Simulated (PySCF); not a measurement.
B(F)2(Cl)(HOMe) (CH₄BClF₂O), SMILES CO.FB(F)Cl (of its parts, which are bonded in the computed structure), neutral, multiplicity 1. Atoms are numbered in the order given.

```xyz
10

B      0.3398     0.0764     0.4891
F     -0.0805     1.3120     0.8894
F      1.6170    -0.2434     0.8343
Cl    -0.9065    -1.2450     0.6355
C     -0.5473     0.8883    -1.9248
O      0.5323     0.2545    -1.2011
H     -0.7075     1.9242    -1.5685
H     -1.4407     0.2760    -1.7080
H     -0.3201     0.8611    -3.0068
H      1.3760     0.7382    -1.3227
```

Geometry: PBE-D3(BJ)/def2-SVP.

Computed with PBE-D3(BJ)/def2-SVP (PySCF).

Frequencies are harmonic and unscaled.

| mode | ν (cm⁻¹) | IR (km/mol) | moving atoms (share of kinetic energy) |
|---|---|---|---|
| 1 | 81 | 2.3 | C 33 %, H 29 %, Cl 14 %, F 13 %, O 10 % |
| 2 | 167 | 2.0 | H 88 % |
| 3 | 174 | 1.1 | C 33 %, F 32 %, H 19 %, Cl 10 % |
| 4 | 255 | 7.3 | F 41 %, O 27 %, Cl 15 %, H 13 % |
| 5 | 283 | 2.5 | F 40 %, O 23 %, H 12 %, Cl 12 %, C 9 % |
| 6 | 333 | 19.6 | O 40 %, F 35 % |
| 7 | 390 | 5.7 | F 49 %, Cl 44 % |
| 8 | 433 | 31.3 | F 42 %, O 35 %, B 8 % |
| 9 | 543 | 141.2 | B 50 %, F 45 % |
| 10 | 589 | 149.9 | H 60 %, B 14 %, Cl 11 % |
| 11 | 714 | 151.6 | F 32 %, B 32 %, H 22 % |
| 12 | 1007 | 40.5 | C 36 %, H 35 %, O 23 % |
| 13 | 1040 | 96.1 | H 38 %, O 22 %, B 16 %, C 13 %, F 12 % |
| 14 | 1114 | 283.3 | B 50 %, H 26 %, F 15 % |
| 15 | 1137 | 3.9 | H 75 %, C 17 % |
| 16 | 1260 | 151.8 | B 54 %, H 20 %, F 17 % |
| 17 | 1307 | 161.8 | H 56 %, B 22 %, C 9 % |
| 18 | 1397 | 3.2 | H 90 %, C 8 % |
| 19 | 1416 | 4.4 | H 94 % |
| 20 | 1432 | 11.6 | H 97 % |
| 21 | 2993 | 21.5 | H 98 % |
| 22 | 3102 | 6.6 | H 90 %, C 10 % |
| 23 | 3123 | 0.1 | H 90 %, C 10 % |
| 24 | 3650 | 89.2 | H 94 % |
